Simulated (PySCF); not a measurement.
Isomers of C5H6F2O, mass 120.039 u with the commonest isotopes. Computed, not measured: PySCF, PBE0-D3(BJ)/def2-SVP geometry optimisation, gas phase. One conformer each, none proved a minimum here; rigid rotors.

Task: Order these by out-of-plane moment Σ m c² = (Ia + Ib − Ic)/2, largest first.
A. `[F:1][CH:2]([F:3])[C@H:4]1[CH:5]=[CH:6][CH2:7][O:8]1` with F1–C2–C4–C5 -52°
B. `[F:1][CH:2]([F:3])/[CH:4]=[CH:5]\[C@@H:6]1[CH2:7][O:8]1` with F1–C2–C4–C5 157°, C4–C5–C6–C7 61°
C. `[F:1][CH2:2][C:3]1=[CH:4][CH2:5][O:6][C@H:7]1[F:8]` with F1–C2–C3–C4 3°
D. `[CH2:1]=[C:2]1[CH2:3][C@@H:4]1[O:5][CH:6]([F:7])[F:8]` with C3–C4–O5–C6 -149°, C4–O5–C6–F7 78°
E. `[CH2:1]=[C:2]=[CH:3][CH2:4][O:5][CH:6]([F:7])[F:8]` with C2–C3–C4–O5 -124°, C3–C4–O5–C6 70°, C4–O5–C6–F7 70°
F. `[CH2:1]=[CH:2]/[CH:3]=[CH:4]/[O:5][CH:6]([F:7])[F:8]` with C1–C2–C3–C4 -179°, C3–C4–O5–C6 -16°, C4–O5–C6–F7 -167°
G. `[CH2:1]=[CH:2]/[CH:3]=[CH:4]\[O:5][CH:6]([F:7])[F:8]` with C1–C2–C3–C4 179°, C3–C4–O5–C6 165°, C4–O5–C6–F7 166°
H. `[F:1][CH:2]([F:3])/[CH:4]=[CH:5]/[C@@H:6]1[CH2:7][O:8]1` with F1–C2–C4–C5 5°, C4–C5–C6–C7 69°

Result: A (51.33 u·Å²), E (43.15 u·Å²), B (38.61 u·Å²), G (30.31 u·Å²), H (26.29 u·Å²), C (17.64 u·Å²), F (14.29 u·Å²), D (13.73 u·Å²).

Task: Order these by rotational constant A, largest first.
A. `[F:1][CH2:2][C:3]1=[CH:4][CH2:5][O:6][C@H:7]1[F:8]` with F1–C2–C3–C4 3°
B. `[F:1][CH:2]([F:3])/[CH:4]=[CH:5]/[C@@H:6]1[CH2:7][O:8]1` with F1–C2–C4–C5 5°, C4–C5–C6–C7 69°
C. `[F:1][CH:2]([F:3])[O:4][C@:5]12[CH2:6][C@H:7]1[CH2:8]2` with F1–C2–O4–C5 170°, C2–O4–C5–C6 -102°
D. `[CH2:1]=[C:2]1[CH2:3][C@@H:4]1[O:5][CH:6]([F:7])[F:8]` with C3–C4–O5–C6 -149°, C4–O5–C6–F7 78°
E. `[F:1][CH:2]([F:3])/[CH:4]=[CH:5]\[C@@H:6]1[CH2:7][O:8]1` with F1–C2–C4–C5 157°, C4–C5–C6–C7 61°
F. `[CH2:1]=[CH:2]/[CH:3]=[CH:4]/[O:5][CH:6]([F:7])[F:8]` with C1–C2–C3–C4 -179°, C3–C4–O5–C6 -16°, C4–O5–C6–F7 -167°
G. `[CH2:1]=[CH:2]/[CH:3]=[CH:4]\[O:5][CH:6]([F:7])[F:8]` with C1–C2–C3–C4 179°, C3–C4–O5–C6 165°, C4–O5–C6–F7 166°

Result: F (5842 MHz), G (5493 MHz), B (5156 MHz), C (4793 MHz), D (4069 MHz), E (3888 MHz), A (3477 MHz).

Task: Order these by rotational constant B, smallest first.
A. `[CH2:1]=[CH:2]/[CH:3]=[CH:4]\[O:5][CH:6]([F:7])[F:8]` with C1–C2–C3–C4 179°, C3–C4–O5–C6 165°, C4–O5–C6–F7 166°
B. `[F:1][CH:2]([F:3])[C@H:4]1[CH:5]=[CH:6][CH2:7][O:8]1` with F1–C2–C4–C5 -52°
C. `[CH2:1]=[C:2]=[CH:3][CH2:4][O:5][CH:6]([F:7])[F:8]` with C2–C3–C4–O5 -124°, C3–C4–O5–C6 70°, C4–O5–C6–F7 70°
D. `[F:1][CH:2]([F:3])[O:4][C@:5]12[CH2:6][C@H:7]1[CH2:8]2` with F1–C2–O4–C5 170°, C2–O4–C5–C6 -102°
E. `[CH2:1]=[CH:2]/[CH:3]=[CH:4]/[O:5][CH:6]([F:7])[F:8]` with C1–C2–C3–C4 -179°, C3–C4–O5–C6 -16°, C4–O5–C6–F7 -167°
F. `[CH2:1]=[C:2]1[CH2:3][C@@H:4]1[O:5][CH:6]([F:7])[F:8]` with C3–C4–O5–C6 -149°, C4–O5–C6–F7 78°
G. `[F:1][CH:2]([F:3])/[CH:4]=[CH:5]\[C@@H:6]1[CH2:7][O:8]1` with F1–C2–C4–C5 157°, C4–C5–C6–C7 61°
H. `[F:1][CH:2]([F:3])/[CH:4]=[CH:5]/[C@@H:6]1[CH2:7][O:8]1` with F1–C2–C4–C5 5°, C4–C5–C6–C7 69°

Result: A (861.3 MHz), E (898.4 MHz), H (957.6 MHz), C (1018 MHz), D (1317 MHz), G (1359 MHz), F (1393 MHz), B (1575 MHz).

```json
{"SMILES": "FC(F)/C=C/[C@@H]1CO1", "point group": "C1", "Ia (u·Å²)": "98.01", "Ib (u·Å²)": "527.73", "Ic (u·Å²)": "573.17", "κ": "-0.96", "μa (D)": "1.44", "μb (D)": "1.12", "μc (D)": "0.05"}
{"SMILES": "C=C1C[C@@H]1OC(F)F", "point group": "C1", "Ia (u·Å²)": "124.21", "Ib (u·Å²)": "362.69", "Ic (u·Å²)": "459.45", "κ": "-0.80", "μa (D)": "1.99", "μb (D)": "0.31", "μc (D)": "1.68"}
{"SMILES": "C=C/C=C/OC(F)F", "point group": "C1", "Ia (u·Å²)": "86.51", "Ib (u·Å²)": "562.54", "Ic (u·Å²)": "620.47", "κ": "-0.97", "μa (D)": "1.55", "μb (D)": "0.33", "μc (D)": "1.06"}
{"SMILES": "FC(F)[C@H]1C=CCO1", "point group": "C1", "Ia (u·Å²)": "123.79", "Ib (u·Å²)": "320.83", "Ic (u·Å²)": "341.96", "κ": "-0.93", "μa (D)": "1.49", "μb (D)": "0.72", "μc (D)": "0.29"}
{"SMILES": "FCC1=CCO[C@H]1F", "point group": "C1", "Ia (u·Å²)": "145.35", "Ib (u·Å²)": "320.84", "Ic (u·Å²)": "430.91", "κ": "-0.65", "μa (D)": "0.53", "μb (D)": "1.02", "μc (D)": "0.79"}
{"SMILES": "C=C/C=C\\OC(F)F", "point group": "C1", "Ia (u·Å²)": "92.00", "Ib (u·Å²)": "586.79", "Ic (u·Å²)": "618.19", "κ": "-0.98", "μa (D)": "0.39", "μb (D)": "1.54", "μc (D)": "1.48"}
{"SMILES": "FC(F)/C=C\\[C@@H]1CO1", "point group": "C1", "Ia (u·Å²)": "129.98", "Ib (u·Å²)": "371.84", "Ic (u·Å²)": "424.60", "κ": "-0.87", "μa (D)": "2.77", "μb (D)": "1.51", "μc (D)": "0.98"}
{"SMILES": "FC(F)O[C@]12C[C@H]1C2", "point group": "C1", "Ia (u·Å²)": "105.44", "Ib (u·Å²)": "383.73", "Ic (u·Å²)": "436.31", "κ": "-0.91", "μa (D)": "1.72", "μb (D)": "0.45", "μc (D)": "0.99"}
{"SMILES": "C=C=CCOC(F)F", "point group": "C1", "Ia (u·Å²)": "126.07", "Ib (u·Å²)": "496.49", "Ic (u·Å²)": "536.26", "κ": "-0.95", "μa (D)": "3.06", "μb (D)": "0.00", "μc (D)": "0.14"}
```

Run times: 9 timed runs behind this (PBE0-D3(BJ)/def2-SVP geometry optimisation; inputs of 14 atoms) needed 48 to 86 s of wall time each (median 73 s), on one thread (processor not recorded).
